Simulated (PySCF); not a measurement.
The same groups moved round the core (benzene trifluoromethyl+silyl). All species are isolated molecules in the gas phase. Strings in code marks are SMILES.

The dipole moment from two functionals at the same geometries (B3LYP-D3(BJ)/def2-SVP), both in PySCF: PBE-D3(BJ)/def2-TZVP and B3LYP-D3(BJ)/def2-TZVP. B3LYP has the VWN-RPA correlation part, as in Gaussian. 

```tsv
species	B3LYP-D3(BJ)/def2-TZVP (D)
`FC(F)(F)c1ccc([SiH3])cc1`	2.08
`c1(cccc(c1)[SiH3])C(F)(F)F`	2.49
`FC(F)(F)c1ccccc1[SiH3]`	2.86
```

### Question
What does PBE-D3(BJ)/def2-TZVP give for each?

### Answer

- `FC(F)(F)c1ccc([SiH3])cc1`: 1.85
- `c1(cccc(c1)[SiH3])C(F)(F)F`: 2.28
- `FC(F)(F)c1ccccc1[SiH3]`: 2.70
Over these rows, drawn at random from the members with no instability flagged (it was tested for open shells, ions and some series alone), PBE minus B3LYP-D3(BJ): mean -0.20 D, from -0.24 D to -0.16 D.
